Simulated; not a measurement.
`CC(C)BO` + HCl → `CC(C)BCl` + H₂O at 400 K and 1 bar (ligand exchange at a B–O bond).

Program: an electronic-structure code. Geometries: PBE0-D4/def2-TZVP. ΔE: electronic, gas phase. CCSD(T)/CBS is the MP2 limit (def2-TZVPP, def2-QZVPP) plus CCSD(T) − MP2 in def2-TZVPP, frozen cores. This one scheme is used for every species. Each species was taken in one conformer, which may not be the lowest.

```
   species  CCSD(T)/CBS energy (Eh)  H − E (kJ/mol)  S (J/(mol·K))
 `CC(C)BO`               -219.60044           351.8          372.9
       HCl               -460.38127            29.6          195.4
`CC(C)BCl`               -603.58867           314.0          380.7
       H₂O                -76.37941            69.8          198.6
```

H − E and S are ideal-gas, rigid-rotor, harmonic terms from PBE0-D4/def2-TZVP, for one conformer and one mirror image of each species. 1 Eh = 2625.50 kJ/mol, R = 8.31446 J/(mol·K).

**Question.** By hand: ΔE, ΔH, ΔS and ΔG.

**Answer.** ΔE = (-603.58867) + (-76.37941) − (-219.60044) − (-460.38127) = 0.01363 Eh = 35.8 kJ/mol. Δ(H − E) = 314.0 + 69.8 − 351.8 − 29.6 = 2.4, so ΔH = 38.2 kJ/mol. ΔS = 380.7 + 198.6 − 372.9 − 195.4 = 11.0 J/(mol·K). ΔG = 38.2 − 400 × (11.0)/1000 = 33.8 kJ/mol.

**Question.** By hand: the equilibrium constant, and the temperature at which ΔG would vanish if ΔH and ΔS stayed fixed.

**Answer.** log₁₀ K = −ΔG/(RT ln 10) = -4.4. ΔG = 0 at ΔH/ΔS = 3473 K, far beyond where these terms or the molecules hold.

The number of gas molecules stays the same, so ΔS is small and ΔH decides. A doubt of 5 kJ/mol in ΔE shifts log₁₀ K by 0.7 here. Other conformers and mirror images would add mixing entropy, several J/(mol·K) or more a flexible species. Modes under 60 cm⁻¹, often nearly free rotors, make the harmonic entropy too high. These are equilibria of isolated gas molecules and say nothing of rates. Largest T1 diagnostic: 0.011 (customary marks: 0.02 for closed shells, 0.045 for open ones).

Wall-clock times of runs on species here (2 to 14 atoms): CCSD(T)/def2-QZVPP single point (2 runs), 0.95 to 1.4 s each on 2 threads; PBE0-D4/def2-TZVP relaxation (4 runs), 0.65 to 49 s each on 2 to 4 threads; MP2/def2-QZVPP single point (2 runs), 30 to 40 s each on 4 threads; CCSD(T)/def2-TZVPP single point (4 runs), 0.25 s to 4.3 min each on 2 to 4 threads. The processor was Arm Neoverse V1 (where recorded). Some hosts were shared, so the times are rough. The program was a development build.
